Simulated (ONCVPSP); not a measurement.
# Cutoff test, aluminium, ONCV

Al, optimised norm-conserving Vanderbilt (ONCV), made with ONCVPSP 4.0.1 (revPBE, scalar-relativistic). Core [Ne], reference 3s2 3p0.75 (charge +0.25). Waves: 3s: rc 1.55 bohr, ncon 3, nbas 8, qcut 3.8 1/bohr, 1 projector; 3p: rc 2.15 bohr, ncon 3, nbas 7, qcut 3.8 1/bohr, 2 projectors, debl 1.3 Ha; d scattering state at 0.24 Ha: rc 1.90 bohr, ncon 4, nbas 7, qcut 5.8 1/bohr, 2 projectors, debl 2.3 Ha. Local part: polynomial inside 1.35 bohr (lpopt 5, dvloc0 2 Ha). Core correction: Teter function fitted to the true core (icmod 2), fcfact 0.4.

**Question.** For each optimised wave give the share of its norm inside rc, the residual kinetic energy above qcut (Ha) and the cutoffs (Ha) for errors of 10, 1, 0.1 and 0.01 mHa per electron.

**Answer.**

```json
{"wave": "3s", "norm inside rc": "0.141", "residual KE": "1.3e-04", "10 mHa": "3.4", "1 mHa": "5.5", "0.1 mHa": "7.7", "0.01 mHa": "103.3"}
{"wave": "3p", "norm inside rc": "0.212", "residual KE": "8.9e-06", "10 mHa": "1.3", "1 mHa": "2.1", "0.1 mHa": "4.8", "0.01 mHa": "7.3"}
{"wave": "p projector 2", "norm inside rc": "0.300", "residual KE": "2.3e-04", "10 mHa": "3.6", "1 mHa": "6.3", "0.1 mHa": "10.2", "0.01 mHa": "48.6"}
{"wave": "d projector 1", "norm inside rc": "0.154", "residual KE": "3.9e-05", "10 mHa": "6.0", "1 mHa": "11.1", "0.1 mHa": "15.3", "0.01 mHa": "35.9"}
{"wave": "d projector 2", "norm inside rc": "0.172", "residual KE": "2.5e-03", "10 mHa": "14.0", "1 mHa": "19.2", "0.1 mHa": "51.8", "0.01 mHa": "62.8"}
```

The occupied waves need 5.5 Ha and 7.7 Ha for 1 and 0.1 mHa. The cutoffs count occupied waves only; projector 2 of the d channel, the hardest unoccupied one, needs 19 Ha at the loose tolerance.

Timing: the ONCVPSP run behind this took 4.8 s on one thread (processor not recorded).
